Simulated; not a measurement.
The numbers below are computed, except where a source is named.
Fm V, configuration [Rn] 5f9.5 7p0.5 (fractional occupations, a model configuration). Code: a radial shooting solver on a logarithmic mesh with Libxc functionals. Model: scalar-relativistic Kohn-Sham, PBEsol, spin-polarised, spherical densities, point nucleus; open shells are filled with parallel spins first (spin-orbit coupling, left out, can overturn this in heavy ions).

Normalised radial functions P(r) = r R(r), r in bohr:

```
   r/bohr * 6s down (the largest magnitude, 1.02, reaches the edge; | marks zero)
 0.001096                             |  *
 0.001757                             |  *
 0.002839                             |   *
 0.004551                             |   *
 0.007297                             |  *
   0.0117                             |*
  0.01875                          *  |
  0.03007                       *     |
   0.0482                           * |
  0.07728                             |      *
   0.1239                             |    *
   0.1986                  *          |
   0.3184                             | *
   0.5105                             |              *
   0.8185            *                |
    1.312  *                          |
    2.104                     *       |
    3.373                            *|
    5.407                             *
    8.668                             *
```

6s down: eigenvalue -108.11 eV, 5 radial nodes at r = 0.0131, 0.0550, 0.142, 0.310, 0.659 bohr, <r> = 1.22 bohr, 90 % of the charge inside 1.72 bohr.

Cost: the run behind this needed 0.52 s of wall time on one thread of Arm Neoverse N1. The host was shared, so the time is rough.
